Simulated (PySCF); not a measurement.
C2H10BN, charge +1, multiplicity 2. Atoms are numbered in the order given.

```xyz
14

B      1.1644     0.3245     0.9067
H      2.1957    -0.4099     0.6330
H      2.0828     0.6104     0.0398
H      1.1508     0.9121     1.9526
C     -0.0043    -1.1531    -0.8515
N     -0.1568    -0.1612     0.2656
C     -0.9951     1.0296    -0.1404
H     -1.0031    -1.4673    -1.2061
H      0.5448    -0.6731    -1.6829
H      0.5558    -2.0339    -0.4873
H     -0.6768    -0.6324     1.0299
H     -1.9841     0.6748    -0.4866
H     -0.4800     1.5623    -0.9606
H     -1.1138     1.7035     0.7273
```
Charge +1, spin multiplicity 2.

The structure is a stationary point at PBE-D3(BJ)/def2-SVP. The multiplicity is an assumed one; no other spin state was optimised. The isomer is the one that the SMILES or the coordinates give; other isomers of the formula were not compared.

Level of theory: PBE-D3(BJ)/def2-SVP (PySCF).

No scaling factor is applied to the harmonic values.

Computed vibrational spectrum:
```tsv
mode	ν (cm⁻¹)	IR (km/mol)	moving atoms (share of kinetic energy)
1	116	16.6	H 95 %
2	214	0.7	H 97 %
3	250	0.1	H 94 %
4	308	0.9	H 44 %, C 28 %, B 18 %, N 10 %
5	358	5.1	H 46 %, C 26 %, B 14 %, N 14 %
6	397	1.4	H 45 %, C 29 %, N 27 %
7	621	2.7	H 67 %, B 30 %
8	736	10.4	H 59 %, B 30 %, C 11 %
9	761	2.0	H 74 %, C 14 %, B 8 %
10	790	7.9	H 58 %, N 15 %, C 15 %, B 13 %
11	913	41.8	H 38 %, N 29 %, C 25 %
12	984	18.2	H 51 %, C 27 %, N 21 %
13	1010	6.6	H 78 %, B 10 %, C 9 %
14	1023	10.0	H 69 %, B 16 %, C 10 %
15	1093	12.3	H 66 %, N 16 %, C 15 %
16	1112	7.3	H 69 %, C 15 %, N 13 %
17	1196	41.8	H 89 %
18	1204	3.3	H 58 %, C 21 %, N 20 %
19	1300	19.6	H 72 %, N 17 %, C 9 %
20	1349	7.6	H 82 %, C 9 %, N 9 %
21	1376	7.6	H 87 %, C 11 %
22	1403	2.9	H 86 %, C 14 %
23	1411	3.7	H 97 %
24	1419	21.9	H 97 %
25	1434	27.8	H 97 %
26	1435	50.6	H 95 %
27	1962	20.1	H 98 %
28	2154	19.6	H 89 %, B 11 %
29	2692	12.5	H 90 %, B 10 %
30	3003	0.1	H 97 %
31	3004	0.1	H 97 %
32	3117	0.8	H 90 %, C 10 %
33	3118	0.3	H 90 %, C 10 %
34	3121	0.4	H 90 %, C 10 %
35	3127	1.1	H 90 %, C 10 %
36	3333	73.4	H 93 %
```
